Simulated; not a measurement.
Gas-phase electronic energies from the program, PBE0-D4/def2-TZVP geometries. CBS: MP2 limit from def2 TZ/QZ plus the TZ coupled-cluster correction, frozen cores. DFT in def2-TZVPP. For Se outer-core shells are correlated without core-valence functions, which leaves a few kJ/mol of doubt a bond. Scalar relativity is left out up to krypton. One conformer a species, not always the lowest.

`C=COCCCC` + `F[Si](F)(F)[SeH]` → `C=C[Se][Si](F)(F)F` + `CCCCO`  (substitution at a C–O bond)

```
             level  ΔE (kcal/mol)  difference from CCSD(T)/CBS
         r2SCAN-D4            2.3                          2.7
           ωB97X-V            1.8                          2.2
           ωB97M-V            1.3                          1.7
    MP2/def2-TZVPP           -0.8                         -0.4
   CCSD/def2-TZVPP            0.2                          0.6
CCSD(T)/def2-TZVPP            0.2                          0.6
    MP2/def2-QZVPP           -1.1                         -0.7
SCS-MP2/def2-QZVPP           -1.1                         -0.7
      HF/CBS(def2)            1.6                          2.0
    CCSD/CBS(def2)           -0.3                          0.1
       CCSD(T)/CBS           -0.4                            0
```

Largest T1 diagnostic among the species: 0.011.

In def2-TZVPP, CCSD(T) changes the Hartree–Fock value by −1.4 kcal/mol (the triples alone add −0.1 kcal/mol) and MP2 changes it by −2.4 kcal/mol.

CCSD(T)/CBS has its own doubt, a few kJ/mol and more with outer-core shells, so smaller differences from it don't rank the levels.

Wall times of runs on species here (6 to 19 atoms): PBE0-D4/def2-TZVPP single point (4 runs), 1.9 to 14 s each on 2 to 4 threads, plus one NVIDIA H100 GPU for 2 of the runs; PBE0-D4/def2-TZVP vibrational analysis (2 runs), 66 s to 3.7 min each on 4 threads. They ran on various AMD EPYC and Arm Neoverse processors. The hosts and some GPUs were shared with other jobs. The program was a development build.
